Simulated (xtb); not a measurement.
GeI, charge +1, singlet, from a rough starting geometry (a state made from the parent by changing its charge); GFN2-xTB in xtb.

Here is a job for xtb.
```
$ xtb mol.xyz --gfn 2 --chrg 1 --opt vtight --json

# file mol.xyz
2

Ge     0.05116689    -0.04494187    -1.22242087
I     -0.10583452     0.06795889     1.19746573
```

Problem. Predict the main parts of the log of this xtb run.

Solution. 
```
   ID    Z sym.   atoms
    1   32 Ge     1
    2   53 I      2

           -------------------------------------------------
          |                Calculation Setup                |
           -------------------------------------------------

           -------------------------------------------------
          |                 G F N 2 - x T B                 |
           -------------------------------------------------

          ...................................................
          :                      SETUP                      :
          :.................................................:
          :  # basis functions                  20          :
          :  # atomic orbitals                  18          :
          :  # shells                            6          :
          :  # electrons                        10          :
          :  max. iterations                   250          :
          :  Hamiltonian                  GFN2-xTB          :
          :  restarted?                      false          :
          :  GBSA solvation                  false          :
          :  PC potential                    false          :
          :  electronic temp.          300.0000000     K    :
          :  accuracy                    1.0000000          :
          :  -> integral cutoff          0.2500000E+02      :
          :  -> integral neglect         0.1000000E-07      :
          :  -> SCF convergence          0.1000000E-05 Eh   :
          :  -> wf. convergence          0.1000000E-03 e    :
          :  Broyden damping             0.4000000          :
          :  net charge                          1          :
          :  unpaired electrons                  0          :
          ...................................................

 iter      E             dE          RMSdq      gap      omega  full diag
   1     -5.0938703 -0.509387E+01  0.534E+01    2.17       0.0  T
   2     -4.9895912  0.104279E+00  0.218E+01    5.82       1.0  T
   3     -5.1298931 -0.140302E+00  0.403E+01    2.21       1.0  T
   4     -5.3388237 -0.208931E+00  0.742E+00    3.43       1.0  T
   5     -5.3254336  0.133902E-01  0.646E+00    3.79       1.0  T
   6     -5.3383618 -0.129282E-01  0.187E+00    3.19       1.0  T
   7     -5.3400121 -0.165035E-02  0.961E-01    3.27       1.0  T
   8     -5.3390946  0.917580E-03  0.997E-01    3.23       1.0  T
   9     -5.3403304 -0.123588E-02  0.240E-01    3.33       1.0  T
  10     -5.3403968 -0.664016E-04  0.880E-02    3.35       1.0  T
  11     -5.3404042 -0.731150E-05  0.401E-03    3.36      17.7  T
  12     -5.3404042 -0.136063E-07  0.426E-04    3.36     166.0  T
  13     -5.3404042 -0.723572E-10  0.727E-05    3.36     972.7  T

   *** convergence criteria satisfied after 13 iterations ***

         :::::::::::::::::::::::::::::::::::::::::::::::::::::
         ::                     SUMMARY                     ::
         :::::::::::::::::::::::::::::::::::::::::::::::::::::
         :: total energy              -5.330306418103 Eh    ::
         :: gradient norm              0.010206975848 Eh/a0 ::
         :: HOMO-LUMO gap              3.360344780379 eV    ::
         ::.................................................::
         :: SCC energy                -5.340404171111 Eh    ::
         :: -> isotropic ES            0.095489784132 Eh    ::
         :: -> anisotropic ES         -0.002124386388 Eh    ::
         :: -> anisotropic XC         -0.012368600623 Eh    ::
         :: -> dispersion             -0.001047321173 Eh    ::
         :: repulsion energy           0.010097753008 Eh    ::
         :: add. restraining           0.000000000000 Eh    ::
         :: total charge               1.000000000000 e     ::
         :::::::::::::::::::::::::::::::::::::::::::::::::::::

      -----------------------------------------------------------
     |                   =====================                   |
     |                        A N C O P T                        |
     |                   =====================                   |
     |               Approximate Normal Coordinate               |
     |                Rational Function Optimizer                |
      -----------------------------------------------------------
      -----------------------------------------------------------
     |                   =====================                   |
     |                        A N C O P T                        |
     |                   =====================                   |
     |               Approximate Normal Coordinate               |
     |                Rational Function Optimizer                |
      -----------------------------------------------------------

          ...................................................
          :                      SETUP                      :
          :.................................................:
          :   optimization level         verytight          :
          :   max. optcycles                   200          :
          :   ANC micro-cycles                  20          :
          :   degrees of freedom                 1          :
          :.................................................:
          :   RF solver                   davidson          :
          :   write xtbopt.log                true          :
          :   linear (good luck)              true          :
          :   energy convergence         0.1000000E-06 Eh   :
          :   grad. convergence          0.2000000E-03 Eh/α :
          :   maxmium RF displ.          1.0000000          :
          :   Hlow (freq-cutoff)         0.1000000E-01      :
          :   Hmax (freq-cutoff)         5.0000000          :
          :   S6 in model hess.         20.0000000          :
          ...................................................

generating ANC from exact Hessian ...
Using Lindh-Hessian (1995)
 Shifting diagonal of input Hessian by    0.0000000000000000
[...]
 * total energy  :    -5.3303064 Eh     change       -0.2859935E-12 Eh
 * total energy  :    -5.3268389 Eh     change        0.3467501E-02 Eh
 * total energy  :    -5.3304127 Eh     change       -0.3573769E-02 Eh
 * total energy  :    -5.3304284 Eh     change       -0.1570146E-04 Eh
 * total energy  :    -5.3304294 Eh     change       -0.9678015E-06 Eh
 * total energy  :    -5.3304297 Eh     change       -0.3661774E-06 Eh
 * total energy  :    -5.3304297 Eh     change        0.1334044E-11 Eh
   *** GEOMETRY OPTIMIZATION CONVERGED AFTER 7 ITERATIONS ***
[...]
          :  # atomic orbitals                  18          :
          :  # shells                            6          :
          :  # electrons                        10          :
          :  max. iterations                   250          :
          :  Hamiltonian                  GFN2-xTB          :
          :  restarted?                      false          :
          :  GBSA solvation                  false          :
          :  PC potential                    false          :
          :  electronic temp.          300.0000000     K    :
          :  accuracy                    1.0000000          :
          :  -> integral cutoff          0.2500000E+02      :
          :  -> integral neglect         0.1000000E-07      :
          :  -> SCF convergence          0.1000000E-05 Eh   :
          :  -> wf. convergence          0.1000000E-03 e    :
          :  Broyden damping             0.4000000          :
          :  net charge                          1          :
          :  unpaired electrons                  0          :
          ...................................................

 iter      E             dE          RMSdq      gap      omega  full diag
   1     -5.3392783 -0.533928E+01  0.862E-06    3.29       0.0  T
   2     -5.3392783  0.976996E-14  0.810E-06    3.29    8730.8  T
   3     -5.3392783 -0.195399E-13  0.456E-06    3.29   15494.4  T

   *** convergence criteria satisfied after 3 iterations ***

         :::::::::::::::::::::::::::::::::::::::::::::::::::::
         ::                     SUMMARY                     ::
         :::::::::::::::::::::::::::::::::::::::::::::::::::::
         :: total energy              -5.330429721573 Eh    ::
         :: gradient norm              0.000000280213 Eh/a0 ::
         :: HOMO-LUMO gap              3.288680264829 eV    ::
         ::.................................................::
         :: SCC energy                -5.339278328453 Eh    ::
         :: -> isotropic ES            0.094995935783 Eh    ::
         :: -> anisotropic ES         -0.002195831589 Eh    ::
         :: -> anisotropic XC         -0.012042875903 Eh    ::
         :: -> dispersion             -0.001047278826 Eh    ::
         :: repulsion energy           0.008848606880 Eh    ::
         :: add. restraining           0.000000000000 Eh    ::
         :: total charge               1.000000000000 e     ::
         :::::::::::::::::::::::::::::::::::::::::::::::::::::

           -------------------------------------------------
          |                Property Printout                |
           -------------------------------------------------

    * Orbital Energies and Occupations

         #    Occupation            Energy/Eh            Energy/eV
      -------------------------------------------------------------
         1        2.0000           -1.0146898             -27.6111
         2        2.0000           -0.9918328             -26.9891
         3        2.0000           -0.7118503             -19.3704
         4        2.0000           -0.6998900             -19.0450
         5        2.0000           -0.6998900             -19.0450 (HOMO)
         6                         -0.5790332             -15.7563 (LUMO)
         7                         -0.5790332             -15.7563
         8                         -0.4798128             -13.0564
         9                         -0.3881812             -10.5629
        10                         -0.3881812             -10.5629
        11                         -0.3150486              -8.5729
        12                         -0.3150486              -8.5729
        13                         -0.2617964              -7.1238
        14                         -0.2617964              -7.1238
        15                         -0.2203297              -5.9955
        16                         -0.0999756              -2.7205
       ...                                ...                  ...
        18                          0.8972141              24.4144
      -------------------------------------------------------------
                  HL-Gap            0.1208568 Eh            3.2887 eV
             Fermi-level           -0.6394616 Eh          -17.4006 eV

     #   Z          covCN         q      C6AA      α(0)
     1  32 Ge       0.883     0.676   266.799    34.937
     2  53 I        0.883     0.324   348.971    32.248

 Mol. C6AA /au·bohr⁶  :       1213.864232
 Mol. C8AA /au·bohr⁸  :     111636.012039
 Mol. α(0) /au        :         67.185398

Wiberg/Mayer (AO) data.
largest (>0.10) Wiberg bond orders for each atom

 ---------------------------------------------------------------------------
     #   Z sym  total        # sym  WBO       # sym  WBO       # sym  WBO
 ---------------------------------------------------------------------------
     1  32 Ge   1.965 --     2 I    1.965
     2  53 I    1.965 --     1 Ge   1.965
 ---------------------------------------------------------------------------

Topologies differ in total number of bonds
Writing topology from bond orders to xtbtopo.mol

molecular dipole:
                 x           y           z       tot (Debye)
 q only:        0.001      -0.016      -0.834
   full:        0.176      -0.142      -3.525       8.979
molecular quadrupole (traceless):
                xx          xy          yy          xz          yz          zz
 q only:       -2.659      -0.021      -2.672      -0.454       0.346       5.331
  q+dip:       -2.266      -0.001      -2.258      -0.159       0.196       4.524
   full:        0.020       0.019       0.042       0.289      -0.126      -0.061

optimized geometry written to: xtbopt.xyz

           -------------------------------------------------
          | TOTAL ENERGY               -5.330429721573 Eh   |
          | GRADIENT NORM               0.000000280213 Eh/α |
          | HOMO-LUMO GAP               3.288680264829 eV   |
           -------------------------------------------------
```
